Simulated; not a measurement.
`N[SiH](O)Br` + `[OH][Ge]1([F])[CH2][O]1` → `N[Si](O)(F)Br` + `[OH][GeH]1[CH2][O]1`  (redistribution)

Gas-phase electronic energies from the program, PBE0-D4/def2-TZVP geometries. CCSD(T)/CBS is the MP2 limit (def2-TZVPP, def2-QZVPP) plus CCSD(T) − MP2 in def2-TZVPP, frozen cores. DFT in def2-TZVPP. For Br, Ge outer-core shells are correlated without core-valence functions, which leaves a few kJ/mol of doubt a bond. Scalar relativity is left out up to krypton. Each species was taken in one conformer, which may not be the lowest.

CCSD(T)/CBS gives -104.0 kJ/mol.

Question: Another level gave -102.3 kJ/mol. Which?
A. ωB97X-V/def2-TZVPP
B. revPBE/def2-TZVPP
C. r2SCAN/def2-TZVPP
D. LDA (SPW92)/def2-TZVPP

Answer: C. r2SCAN -102.3, ωB97X-V -96.7, LDA (SPW92) -107.4, revPBE -92.3 kJ/mol.

Largest T1 diagnostic among the species: 0.014.

At CCSD(T), def2-SVP lies +18.3 kJ/mol from the extrapolated value and def2-TZVPP +5.3 kJ/mol. Leaving LDA and LC-ωPBE aside and taking each functional with its dispersion term where it has one, the values, not all of them listed here, spread over 9.3 kJ/mol, from r2SCAN0-D4 to revPBE-D4. LDA lies −11.6 kJ/mol from PBE without D4. From BLYP to BHLYP (50 % exact exchange), in def2-TZVPP and without D4, ΔE moves by −7.6 kJ/mol.

CCSD(T)/CBS has its own doubt, a few kJ/mol and more with outer-core shells, so smaller differences from it don't rank the levels.

Wall times of runs on species here (8 atoms): revPBE-D4/def2-TZVPP single point (4 runs), 0.95 to 2.8 s each; PBE0-D4/def2-TZVPP single point (4 runs), 1.4 to 4.6 s each; MP2/def2-QZVPP single point (4 runs), 11 to 32 s each; CCSD(T)/def2-TZVPP single point (4 runs), 40 s to 3.2 min each. They ran on 2 to 4 threads of various Arm Neoverse and Intel Xeon processors (where recorded). Some hosts were shared, so the times are rough. The program was a development build.
